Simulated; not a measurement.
U+, configuration [Rn] 5f3 7s2 (the NIST ground configuration). All-electron calculation, scalar-relativistic Kohn-Sham, Wu-Cohen GGA, spin-unpolarised, spherical densities, finite nucleus; Fermi nuclear charge, rms radius 5.8571 fm. Program: a radial shooting solver on a logarithmic mesh with Libxc functionals.

Normalised radial functions P(r) = r R(r), r in bohr:

r              5s       6s
0.001416   0.1823   0.0819
0.001934   0.2160   0.0970
0.002663   0.2501   0.1123
0.003638   0.2777   0.1247
0.00501    0.2909   0.1306
0.006845   0.2758   0.1238
0.009426   0.2147   0.0963
0.01288    0.0960   0.0429
0.01773   -0.0866  -0.0391
0.02423   -0.2891  -0.1300
0.03336   -0.4289  -0.1924
0.04558   -0.3663  -0.1634
0.06277   -0.0169  -0.0054
0.08575    0.4493   0.2033
0.1181     0.5930   0.2621
0.1613     0.0512   0.0100
0.2222    -0.7510  -0.3419
0.3035    -0.6898  -0.2651
0.418      0.4731   0.2914
0.5756     1.4402   0.5433
0.7864     1.2498  -0.0242
1.083      0.5204  -0.8143
1.48       0.1093  -0.9728
2.038      0.0095  -0.5760
2.784      0.0003  -0.1912
3.833      0.0000  -0.0318
5.237      0.0000  -0.0024
7.212      0.0000  -0.0001
9.853      0.0000  0.0000

5s: eigenvalue -317.19 eV, 4 radial nodes at r = 0.0154, 0.0635, 0.164, 0.374 bohr, <r> = 0.667 bohr, 90 % of the charge inside 0.941 bohr. 6s: eigenvalue -55.259 eV, 5 radial nodes at r = 0.0154, 0.0633, 0.163, 0.358, 0.779 bohr, <r> = 1.47 bohr, 90 % of the charge inside 2.09 bohr.

Time and hardware: the calculation behind this took 0.23 s on one thread (processor not recorded).
